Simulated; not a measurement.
Trimethyl borate + `FC1N[SiH2]1` → `CN1[SiH2]C1F` + `COB(O)OC`  (substitution at a C–O bond)

Computed with an electronic-structure code on PBE0-D4/def2-TZVP structures; ΔE is electronic, products minus reactants. CCSD(T)/CBS adds triple-zeta CCSD(T) − MP2 to the extrapolated MP2 energy (def2 sets, frozen cores). DFT in def2-TZVPP. B3LYP here is the variant with VWN-RPA as its local correlation; programs differ in this. Each species was taken in one conformer, which may not be the lowest.

```tsv
level	ΔE (kJ/mol)	difference from CCSD(T)/CBS
PBE-D4	-34.1	-2.7
r2SCAN-D4	-30.7	0.7
PBE0-D4	-34.0	-2.6
B3LYP-D4	-30.9	0.5
ωB97X-V	-28.9	2.5
r2SCAN	-30.9	0.5
PBE0	-33.7	-2.3
B3LYP	-30.0	1.4
MP2/def2-TZVPP	-36.4	-5.0
CCSD/def2-TZVPP	-30.3	1.1
CCSD(T)/def2-TZVPP	-30.9	0.5
MP2/def2-QZVPP	-36.5	-5.1
SCS-MP2/def2-QZVPP	-33.0	-1.6
HF/CBS(def2)	-25.2	6.2
MP2/CBS(def2)	-36.9	-5.5
CCSD/CBS(def2)	-30.8	0.6
CCSD(T)/CBS	-31.4	0
```

Largest T1 diagnostic among the species: 0.013.

In def2-TZVPP, CCSD(T) changes the Hartree–Fock value by −5.3 kJ/mol (the triples alone add −0.6 kJ/mol) and MP2 changes it by −10.8 kJ/mol.

CCSD(T)/CBS has its own doubt, a few kJ/mol and more with outer-core shells, so smaller differences from it don't rank the levels.

Wall times of runs on species here: PBE0-D4/def2-TZVP vibrational analysis (3 runs), 98 s to 3.2 min each. They ran on 2 to 4 threads of various AMD EPYC, Arm Neoverse and Intel Xeon processors, plus one NVIDIA H100 GPU for one of the runs. Shared hosts and GPUs; development build.
